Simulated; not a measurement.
Reactions of C3H6BN (`BC1C=CN1`).

Computed with an electronic-structure code on PBE0-D4/def2-TZVP structures; ΔE is electronic, products minus reactants. CCSD(T)/CBS is the MP2 limit (def2-TZVPP, def2-QZVPP) plus CCSD(T) − MP2 in def2-TZVPP, frozen cores. This one scheme is used for every species. One conformer a species, not always the lowest.

Question: Order these by ΔE at CCSD(T)/CBS, lowest first. (An estimate is asked.)
A. `BC1C=CN1` + `N=C=N` → `BN=C=N` + `C1=CNC1`
B. `BC1C=CN1` + `C[Si](N)(O)F` → `BN[Si](C)(O)F` + `C1=CNC1`
C. `BC1C=CN1` + `N#CO` → `BOC#N` + `C1=CNC1`

Answer: B (-106.9 kJ/mol), C (-96.6 kJ/mol), A (-84.9 kJ/mol).

Largest T1 diagnostic: 0.017, for `N=C=N`.

Wall-clock times of runs on species here: PBE0-D4/def2-TZVP vibrational analysis (7 runs), 10 s to 2.8 min each. They ran on 2 to 4 threads of various AMD EPYC, Arm Neoverse and Intel Xeon processors. Shared hosts; development build.
